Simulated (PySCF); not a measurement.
C3H6BNO, SMILES COB(C#C)N. Heavy atoms are numbered as in [CH:1]#[C:2][B:3]([NH2:4])[O:5][CH3:6]. Hydrogens are named by the atom that carries them.

Geometry: PBE0-D3(BJ)/def2-SVP. The structure was generated by enumeration, and PubChem lists no compound with its InChIKey, so it may never have been made. The values are those of a single conformer.

Computed with r2SCAN/def2-TZVP run with PySCF.

ESP charges are fitted to the potential on shells at 1.4 to 2.0 van der Waals radii. Atomic charges (e), one atom of each kind:

| atom | meta-Löwdin | Mulliken | Löwdin | ESP fit | IAO |
|---|---|---|---|---|---|
| C1 (CH) | -0.19 | -0.21 | -0.07 | -0.41 | -0.21 |
| C2 | -0.14 | -0.17 | ___ | -0.14 | -0.17 |
| B3 | 0.29 | 0.34 | ___ | 0.71 | 0.38 |
| N4 (NH2) | -0.49 | -0.51 | 0.06 | -1.14 | -0.60 |
| O5 | -0.38 | -0.31 | 0.35 | -0.31 | -0.40 |
| C6 (CH3) | -0.12 | -0.13 | -0.31 | -0.27 | -0.20 |
| H on C1 | 0.18 | 0.19 | 0.13 | 0.31 | 0.21 |
| H on N4 | 0.25 | 0.25 | ___ | 0.45 | 0.29 |
| H on C6 | 0.11 | 0.10 | ___ | 0.13 | 0.14 |

Problem. What belongs in the gaps? (An estimate is asked for; the answer gives what the named calculation found.)

Solution. 
- C2, Löwdin: -0.02
- B3, Löwdin: -0.85
- H on N4, Löwdin: 0.18
- H on C6, Löwdin: 0.11

Computed Mayer and Wiberg (Löwdin basis) orders of the bonds:
```tsv
bond	Mayer	Wiberg
C1–C2	2.89	2.90
C2–B3	1.02	1.16
B3–N4	1.32	1.79
B3–O5	1.22	1.80
O5–C6	0.90	1.44
```
